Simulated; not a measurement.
```yaml
crystal:
  periodic: [false, false, false]
  atoms:
    - {symbol: Zn, position_ang: [0.489639, -1.900008, -2.295180]}
    - {symbol: Zn, position_ang: [-1.039757, -0.049624, -0.982618]}
    - {symbol: Zn, position_ang: [1.195818, -0.735723, 0.079537]}
    - {symbol: Zn, position_ang: [-0.641372, 3.066122, 3.529424]}
    - {symbol: Zn, position_ang: [-0.349632, 1.300747, 1.570275]}
    - {symbol: Te, position_ang: [-1.993048, -1.919908, -2.557564]}
    - {symbol: Te, position_ang: [-1.678286, 2.346900, -0.294199]}
    - {symbol: Te, position_ang: [2.900190, -1.660276, -1.685265]}
    - {symbol: Te, position_ang: [1.116458, -0.448222, 2.635580]}
basis:
  gaussian: {orbitals: def2-TZVP, initial_orbitals: start.molden}
magnetization: {spin_polarized: true, initial_magnetization: 2}
hamiltonian: {xc: pbe0, dispersion: d4}
scf: {omitted_lower_state_checks: [starts]}
output: {orbitals: {seedname: orbitals}}
```

The file start.molden holds the orbitals of an earlier run on this structure, at another level or in another basis.

```sh
$ dft run in.yaml --threads 4 --pin off --events-out ev --progress --plain --max-ram 6963MiB
```

**Question.** Does this run fit into the memory that it is given?

**Answer.** No. It has 440 basis functions, and the program plans for 11 GiB where 7 GiB are given.

The PBE0-D4/def2-TZVP single point behind this (9 atoms in its input) lasted 17 s of wall time on 4 threads of Intel Xeon at 2.5 GHz. The host was shared with other jobs. The program was a development build.
